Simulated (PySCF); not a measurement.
PtCpBr(PH3), C5H8BrPPt (singlet state).
Cartesian coordinates in Å at the PBE0-D3(BJ)/def2-SVP level; atoms count from 1:
```
atom  x, y, z in Å
Pt1    0.238   -0.265   -0.658
C2    -0.734   -0.111    1.343
C3    -0.172    1.239    1.429
C4     1.194    1.128    1.331
C5     1.528   -0.293    1.215
C6     0.346   -1.050    1.415
H7    -1.787   -0.355    1.486
H8    -0.754    2.159    1.452
H9     1.912    1.943    1.253
H10    2.539   -0.694    1.159
H11    0.269   -2.131    1.510
Br12   1.961   -0.270   -2.405
P13   -1.301   -0.311   -2.252
H14   -0.862   -0.041   -3.571
H15   -2.425    0.552   -2.171
H16   -1.987   -1.535   -2.468
```

The calculation used PySCF, PBE0-D3(BJ)/def2-SVP geometry optimisation, gas phase, def2 core potentials past Kr.

**Question.** Which atoms are bound to Pt1, and at what distances?

**Answer.** 7 atoms: P13 2.217 Å, C6 2.218 Å, C2 2.230 Å, C5 2.274 Å, Br12 2.454 Å, C3 2.605 Å, C4 2.609 Å. The nearest atom not counted as bound is H11, at 2.86 Å.

**Question.** List the angles at Pt1, the widest 15.

**Answer.** 
```tsv
angle	degrees	distance of the outer atoms (Å)
C5–Pt1–P13	170.4	4.47
C2–Pt1–Br12	160.9	4.62
C4–Pt1–P13	144.4	4.60
C6–Pt1–P13	134.3	4.09
C3–Pt1–Br12	133.0	4.64
C6–Pt1–Br12	129.1	4.22
C3–Pt1–P13	118.6	4.15
C2–Pt1–P13	110.1	3.65
C4–Pt1–Br12	106.6	4.06
C5–Pt1–Br12	100.8	3.65
Br12–Pt1–P13	88.6	3.27
C2–Pt1–C5	60.6	2.27
C3–Pt1–C6	57.6	2.35
C4–Pt1–C6	57.3	2.34
C2–Pt1–C4	55.9	2.29
```

**Question.** Describe the arrangement about Pt1 in numbers.

**Answer.** Angles from 30.5° to 170.4°. Some of the bound atoms are bonded to each other. The Pt–C distances aren't all alike: 2.218 to 2.609 Å.

**Question.** What are the other bond lengths?

**Answer.** C2–C3, C4–C5 1.465 Å; C2–C6 1.432 Å; C2–H7 and 4 like bonds 1.089 Å; C3–C4 1.374 Å; C5–C6 1.417 Å; P13–H14, P13–H15, P13–H16 1.419 Å.

**Question.** Give some angles away from the centre.

**Answer.** Pt1–C2–C3 87.1°, Pt1–C2–C6 70.8°, C3–C2–C6 108.2°, Pt1–C3–C2 58.7°, Pt1–C3–C4 74.9°, Pt1–C5–C4 85.6°, Pt1–C5–C6 69.5°, Pt1–C6–C5 73.7°, C2–C6–C5 105.8°.

**Question.** What are the rotational constants (commonest isotopes, rigid rotor)?

**Answer.** A = 1346, B = 720.6, C = 532.4 MHz: an asymmetric top.

Point group: C1 (no symmetry element, even within 0.4 Å). Charge 0, singlet. PBE0-D3(BJ)/def2-SVP frequencies: not computed here.

The PBE0-D3(BJ)/def2-SVP geometry optimisation behind this (16 atoms in its input) needed 6.2 min on one thread of Arm Neoverse V2, with a peak memory of 0.92 GiB. The host was shared with other jobs, which can slow a run.
